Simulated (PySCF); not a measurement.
## Structure elucidation problem

An unknown has the formula C5H10FNSi2. Its calculated NMR data are:

¹H NMR (500 MHz, computed): δ 7.78 (m, 1H), 4.65 (m, 1H), 4.49 (m, 1H), 3.90 (d, 3H), 1.35 (d, 3H), 0.66 (m, 1H).

¹³C{¹H} NMR (computed): δ 180.8, 120.0, 98.1, 13.9, 0.1.

[PySCF 2.14.0 with density-fitted response routines: PBE0/pcSseg-1 with gauge-including orbitals; GFN2-xTB geometry; in vacuum; averaged over atoms made equivalent by symmetry, fast rotation or ring inversion; no relativistic terms; one computed conformer]

δ = σ(ref) − σ, references computed at the same level: ¹H (σ = 31.72 ppm), ¹³C (σ = 186.93 ppm) vs TMS.

Question: Which of these isomers gave the spectra?
A. C[C@H]([SiH3])[SiH2]/C(C#N)=C\F
B. CC#C/C=C/N([SiH3])[SiH2]F
C. N#C[C@]1(F)CC[SiH2]C[SiH2]1
D. C[SiH2][C@@H]([SiH3])/C(C#N)=C\F
E. N#C[C@@]1(F)CCC[SiH2][SiH2]1

Answer: A. 

Rings plus π bonds: 3 (no ring in the answer). 5 carbon signals for 5 carbons: no two carbons are equivalent. Carbon types of the structure: 2 × C, 2 × CH, 1 × CH3, leaving 5 H on heteroatoms. δC 180.8: alkene CH. δC 120.0: nitrile carbon; C≡N carbons fall here, among the sp2 signals but without a proton. δC 98.1: fully substituted alkene carbon. δC 13.9: methyl carbon; a saturated carbon with 1 carbon neighbour and no heteroatom attached. δC 0.1: sp3 CH bonded to 2 Si; an electropositive neighbour leaves it electron-rich and shielded.

The others: N#C[C@@]1(F)CCC[SiH2][SiH2]1 would give 10 signals for carbon-bound and other non-exchanging H, not 6; CC#C/C=C/N([SiH3])[SiH2]F would give 5 signals for carbon-bound and other non-exchanging H, not 6; C[SiH2][C@@H]([SiH3])/C(C#N)=C\F has carbons computed at 168.6, 122.7, 108.4, 7.5, -7.6; N#C[C@]1(F)CC[SiH2]C[SiH2]1 would give 10 signals for carbon-bound and other non-exchanging H, not 6.

Splittings by ¹⁹F in the carbon and heteronuclear signals aren't shown, as no couplings were computed. Shifts are as computed. Against solution values, carbons near 30 ppm lie about +3 ppm off and those near 130 ppm about +5 ppm. Of 1211 compounds with measured shifts, 218 miss one by over three times the rms of a fit or turn the order of signals round; such compounds aren't used in these exercises. No couplings were computed; multiplicities are counted from neighbouring protons, with m where these are inequivalent, close in shift, in a saturated or five-membered ring or joined by F or P, and br s for small geminal =CH2 splittings.

Run times: 5 timed runs behind this (PBE0/pcSseg-1 NMR shielding; inputs of 19 atoms) needed 28 s to 2.2 min of wall time each (median 58 s), on one thread of various AMD EPYC and Intel Xeon processors. The hosts were shared, so the times are rough.
